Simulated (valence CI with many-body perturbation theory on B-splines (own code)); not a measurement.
Ra83+: E2, E3, M1, M2 decay

Level of theory: configuration interaction combined with many-body perturbation theory (CI+MBPT): three valence electrons over a frozen Dirac-Fock core [He], a basis of 11 s, 11 p, 9 d, 7 f, 5 g, 2 h, 1 i functions for each j, with the one-electron correlation potential Σ1, the two-electron term Σ2, the three-electron term Σ3, Breit, model QED; selected CI, second order for the rest (own B-spline code, finite nucleus).

The last digits are not significant, and no measured levels were compared; by estimate large intervals hold to a few tenths of a per cent, small ones and those within an open d or f shell to about a per cent.

Lines 1 to 43 of 43 in falling wavelength, among levels below 174290 × 10³ cm⁻¹, chosen from the decays that carry over 1 % of a level's rate. Wavelengths and rates use the calculated energies. Electric multipoles are in the length gauge, E1 and E2 with the static RPA response of the core. Weak lines are less certain than strong ones. Lines between different terms over intervals too small for the method are left out, as are lines whose strength nearly cancels. The highest levels of a list are the least certain.

Levels are named by their leading jj configuration (3d3/2^4 stands for four electrons in 3d with j = 3/2), which in mixed levels can hold well under half, so a name can repeat and another be missing. Letters in brackets count levels of one name in rising energy.

```tsv
λ vac (nm)	Upper	Lower	Type	A (s⁻¹)	Branch %
0.3893	(2s 2p1/2 2p3/2) J=3/2 [a]	(2s 2p1/2^2) J=1/2	M1	1.72e+11	19.6
0.3841	(2s 2p1/2 2p3/2) J=5/2	(2s 2p1/2^2) J=1/2	E2	2.23e+09	14.2
0.3812	(2s 2p3/2 3d5/2) J=9/2	(2s 2p1/2 3d5/2) J=7/2	M1	1.55e+11	16.1
0.3766	(2s^2 2p3/2) J=3/2	(2s^2 2p1/2) J=1/2	M1	1.53e+11	33.6
0.3444	(2s 2p1/2 2p3/2) J=5/2	(2s^2 2p1/2) J=1/2	M2	3.83e+08	2.4
0.09590	(2s 2p1/2 3p1/2) J=1/2 [a]	(2s 2p1/2 2p3/2) J=3/2 [a]	E2	6.74e+12	1.5
0.09572	(2s 2p3/2 3p1/2) J=3/2 [a]	(2s 2p3/2^2) J=5/2	E2	4.11e+12	1.0
0.09565	(2s^2 3p1/2) J=1/2	(2s^2 2p3/2) J=3/2	E2	8.59e+12	31.5
0.09565	(2s^2 3p1/2) J=1/2	(2s^2 2p3/2) J=3/2	M1	3.84e+11	1.4
0.09013	(2s 2p3/2 3p3/2) J=7/2	(2s 2p3/2^2) J=3/2	E2	3.17e+11	1.7
0.08922	(2s 2p3/2 3p3/2) J=7/2	(2s 2p3/2^2) J=5/2	E2	3.14e+12	17.1
0.08913	(2s 2p3/2 3p3/2) J=1/2 [b]	(2s 2p3/2^2) J=3/2	E2	5.50e+12	5.5
0.08898	(2s^2 3p3/2) J=3/2	(2s^2 2p3/2) J=3/2	E2	4.46e+12	13.0
0.08823	(2s 2p3/2 3p3/2) J=1/2 [b]	(2s 2p3/2^2) J=5/2	E2	1.68e+12	1.7
0.08728	(2s 2p3/2 3d5/2) J=9/2	(2s 2p3/2^2) J=5/2	M2	3.53e+11	36.6
0.08728	(2s 2p3/2 3d5/2) J=9/2	(2s 2p3/2^2) J=5/2	E3	2.26e+10	2.3
0.07236	(2s 2p1/2 3p3/2) J=5/2	(2s 2p1/2^2) J=1/2	E2	3.38e+12	1.0
0.07224	(2s 2p3/2 3p3/2) J=7/2	(2s 2p1/2 2p3/2) J=5/2	E2	2.20e+12	12.0
0.07205	(2s 2p3/2 3p3/2) J=7/2	(2s 2p1/2 2p3/2) J=3/2 [a]	E2	3.67e+12	20.0
0.07199	(2s 2p3/2 3p3/2) J=1/2 [b]	(2s 2p1/2 2p3/2) J=3/2 [b]	E2	5.10e+12	5.1
0.07197	(2s^2 3p3/2) J=3/2	(2s^2 2p1/2) J=1/2	E2	5.70e+12	16.7
0.07096	(2s 2p3/2 3d5/2) J=9/2	(2s 2p1/2 2p3/2) J=5/2	M2	1.81e+11	18.7
0.07096	(2s 2p3/2 3d5/2) J=9/2	(2s 2p1/2 2p3/2) J=5/2	E3	2.50e+10	2.6
0.07078	(2s 2p3/2 3d5/2) J=9/2	(2s 2p1/2 2p3/2) J=3/2 [a]	E3	5.23e+10	5.4
0.07078	(2p1/2 2p3/2 3d3/2) J=5/2 [a]	(2s 2p1/2 2p3/2) J=1/2	E2	1.03e+13	2.1
0.07071	(2p1/2 2p3/2 3d3/2) J=7/2	(2s 2p1/2 2p3/2) J=3/2 [b]	E2	1.66e+13	8.1
0.07058	(2s 2p1/2 3d3/2) J=5/2	(2s^2 2p1/2) J=1/2	E2	2.36e+13	3.9
0.07050	(2p1/2^2 3d3/2) J=3/2	(2s 2p1/2^2) J=1/2	E2	3.37e+13	5.4
0.07039	(2p1/2 2p3/2 3d3/2) J=5/2 [a]	(2s 2p1/2 2p3/2) J=5/2	E2	8.02e+12	1.6
0.07032	(2p1/2 2p3/2 3d3/2) J=7/2	(2s 2p1/2 2p3/2) J=5/2	E2	1.41e+13	6.9
0.07021	(2p1/2 2p3/2 3d3/2) J=5/2 [a]	(2s 2p1/2 2p3/2) J=3/2 [a]	E2	1.44e+13	2.9
0.07021	(2p1/2 2p3/2 3d3/2) J=3/2 [a]	(2s 2p1/2 2p3/2) J=3/2 [a]	E2	2.41e+13	1.9
0.07017	(2p1/2 2p3/2 3d3/2) J=1/2 [a]	(2s 2p1/2 2p3/2) J=3/2 [a]	E2	3.07e+13	4.1
0.07015	(2p1/2 2p3/2 3d3/2) J=7/2	(2s 2p1/2 2p3/2) J=3/2 [a]	E2	3.04e+12	1.5
0.06955	(2s 2p3/2 3d5/2) J=3/2 [a]	(2s^2 2p3/2) J=3/2	E2	4.25e+13	1.6
0.06952	(2s 2p1/2 3d5/2) J=3/2	(2s^2 2p1/2) J=1/2	E2	4.30e+13	1.4
0.06952	(2s 2p1/2 3d5/2) J=5/2 [b]	(2s^2 2p1/2) J=1/2	E2	3.61e+13	1.1
0.06949	(2p1/2^2 3d5/2) J=5/2	(2s 2p1/2^2) J=1/2	E2	3.37e+13	1.0
0.06948	(2s 2p3/2 3d5/2) J=1/2	(2s^2 2p3/2) J=3/2	E2	2.59e+13	1.2
0.06945	(2p1/2 2p3/2 3d5/2) J=7/2 [a]	(2s 2p1/2 2p3/2) J=5/2	E2	1.97e+12	1.3
0.06939	(2p1/2 2p3/2 3d5/2) J=9/2	(2s 2p1/2 2p3/2) J=5/2	E2	3.61e+13	43.9
0.06929	(2p1/2 2p3/2 3d5/2) J=7/2 [a]	(2s 2p1/2 2p3/2) J=3/2 [a]	E2	3.27e+13	21.8
0.06921	(2s 2p3/2 3d5/2) J=7/2 [b]	(2s^2 2p3/2) J=3/2	E2	2.54e+13	2.7
```

The calculation behind this needed 1.8 min on one thread of AMD EPYC 9R14 (Zen 4). The host was shared with other jobs, which can slow a run.
